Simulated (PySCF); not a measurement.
## No⁸⁸⁺: ionisation energy

No⁸⁸⁺ [Ne] 3s2 3p2 (3P) → No⁸⁹⁺ [Ne] 3s2 3p1 (2P), as a difference of total energies. All numbers are calculated (PySCF 2.14, the non-relativistic Hamiltonian (point nucleus), in an uncontracted even-tempered set (16 s from 35 bohr⁻², ratio 2.5; 10 p from 45 bohr⁻², ratio 2.5; 4 d from 170 bohr⁻², ratio 2.7; 4 f from 250 bohr⁻², ratio 2.7)). Correlated levels: outer shells: 1s2 frozen; virtual orbitals above 40 to 60 times the deepest correlated orbital energy dropped. The calculations carry no spin-orbit coupling.

```json
{"method": "UHF", "ionisation energy (eV)": "12723.4"}
{"method": "MP2 (outer shells)", "ionisation energy (eV)": "12722.8"}
{"method": "SCS-MP2 (outer shells)", "ionisation energy (eV)": "12722.4"}
{"method": "CCSD (outer shells)", "ionisation energy (eV)": "12721.9"}
{"method": "CCSD(T) (outer shells)", "ionisation energy (eV)": "12721.9"}
```

Spin-orbit coupling is strong in these open shells (close to jj coupling). The scalar numbers leave it out and a first-order estimate fails, so it can dominate the gap to the real levels.

The gap to the reference is mostly relativistic.

For comparison: 15000 ± 300 eV (theoretical estimate listed by NIST; NIST Atomic Spectra Database, ionization energies).
